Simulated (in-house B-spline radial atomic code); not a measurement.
Radial electron density of the dubnium ion Db⁴⁺, [Rn] 5f14 6d1. Computed with a B-spline radial code for spherical atoms: scalar-relativistic (X2C) TPSSh, spin-polarised, spherical fractional occupations, Fermi nucleus of rms radius 5.95995 fm.

Caution: exact exchange at fractional occupations of open shells leaves self-interaction of up to several eV.

One-electron X2C: radii and densities carry no picture-change correction, so inner-shell <1/r> comes out high (for 1s by about 2 % at Z = 33, 5 % at 54, 10 % at 75, 30 % at 118) and <r> low.

Columns: r (bohr), 4πr²n(r) (electrons per bohr), bar.

```
 0.00019    15.43 ###
0.000238    19.91 ####
0.000298    25.35 #####
0.000372    31.85 ######
0.000465    39.72 ########
0.000582    49.19 ##########
0.000727    60.27 ############
0.000909    73.22 ###############
 0.00114     88.2 ##################
 0.00142    104.3 #####################
 0.00178      122 #########################
 0.00222    139.4 ############################
 0.00277    155.8 ################################
 0.00347    169.3 ###################################
 0.00434    177.5 ####################################
 0.00542    178.6 ####################################
 0.00678    171.9 ###################################
 0.00847    158.9 ################################
  0.0106    144.4 #############################
  0.0132    136.6 ############################
  0.0165    142.9 #############################
  0.0207    166.5 ##################################
  0.0259    197.4 ########################################
  0.0323    215.6 ############################################
  0.0404    206.5 ##########################################
  0.0505    179.4 #####################################
  0.0632    168.4 ##################################
  0.0789    191.2 #######################################
  0.0987    212.3 ###########################################
   0.123    187.4 ######################################
   0.154    144.7 ##############################
   0.193    146.1 ##############################
   0.241    161.4 #################################
   0.301      127 ##########################
   0.377    74.83 ###############
   0.471    60.43 ############
   0.589    60.74 ############
   0.736     47.8 ##########
    0.92    31.59 ######
    1.15    20.19 ####
    1.44     11.4 ##
     1.8    4.973 #
    2.25    1.574 
    2.81   0.3808 
    3.51  0.07373 
    4.39  0.00986 
    5.49 0.0006916 
    6.86 1.997e-05
```

On this grid the curve has 5 maxima, near 0.00542, 0.0323, 0.0987, 0.241, 0.589 bohr.

The 5f down radial function P(r) = rR(r), positive near the nucleus:

```csv
r (bohr),P
0.0165,0.00212
0.0259,0.009481
0.0404,0.03739
0.0632,0.1265
0.0987,0.3319
0.154,0.5928
0.241,0.5244
0.377,-0.2324
0.589,-1.058
0.92,-1.041
1.44,-0.5177
2.25,-0.1366
3.51,-0.015
```

Timing: the run behind this took 0.86 s (wall time) on one thread (processor not recorded).
